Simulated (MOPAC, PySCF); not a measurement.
H6N2Si2, SMILES `[H]/N=[Si](/N)[SiH3]`, neutral singlet in the gas phase. 

Cartesian coordinates (Å):
```xyz
10

N      0.7863     1.9410    -0.7866
Si     0.4683     0.5044    -0.1237
N      1.7634    -0.5757     0.0940
Si    -1.5256    -0.5039     0.6179
H      0.0237     2.6027    -0.9316
H      2.7155    -0.3453    -0.1750
H      1.6647    -1.4819     0.5354
H     -2.3617    -0.8786    -0.5640
H     -2.2854     0.4730     1.4551
H     -1.2493    -1.7358     1.4246
```
Charge 0, spin multiplicity 1.

All levels are single points at this geometry (PBE-D3(BJ)/def2-TZVP); Pople sets use spherical d functions. Orbital energies aren't observables, and empty levels follow the basis.

PBE-D3(BJ)/def2-TZVP in PySCF gives dipole (D) = 2.97.

Task: Estimate the dipole (D) from each of these levels: B3LYP/3-21G in PySCF; B3LYP/6-311+G** in PySCF; B3LYP/6-31G* in PySCF; B3LYP/LANL2DZ in PySCF; BP86/6-31G* in PySCF; SVWN5/6-31G* in PySCF; HF/3-21G in PySCF; HF/6-31G* in PySCF; HF/STO-3G in PySCF; PM3 in MOPAC; PM6 in MOPAC; PM7 in MOPAC.

Result: 
```json
[
 {"level": "B3LYP/3-21G in PySCF", "dipole (D)": "2.45"},
 {"level": "B3LYP/6-311+G** in PySCF", "dipole (D)": "3.40"},
 {"level": "B3LYP/6-31G* in PySCF", "dipole (D)": "2.97"},
 {"level": "B3LYP/LANL2DZ in PySCF", "dipole (D)": "3.26"},
 {"level": "BP86/6-31G* in PySCF", "dipole (D)": "2.74"},
 {"level": "SVWN5/6-31G* in PySCF", "dipole (D)": "2.77"},
 {"level": "HF/3-21G in PySCF", "dipole (D)": "3.24"},
 {"level": "HF/6-31G* in PySCF", "dipole (D)": "3.74"},
 {"level": "HF/STO-3G in PySCF", "dipole (D)": "2.98"},
 {"level": "PM3 in MOPAC", "dipole (D)": "2.00"},
 {"level": "PM6 in MOPAC", "dipole (D)": "3.75"},
 {"level": "PM7 in MOPAC", "dipole (D)": "2.76"}
]
```
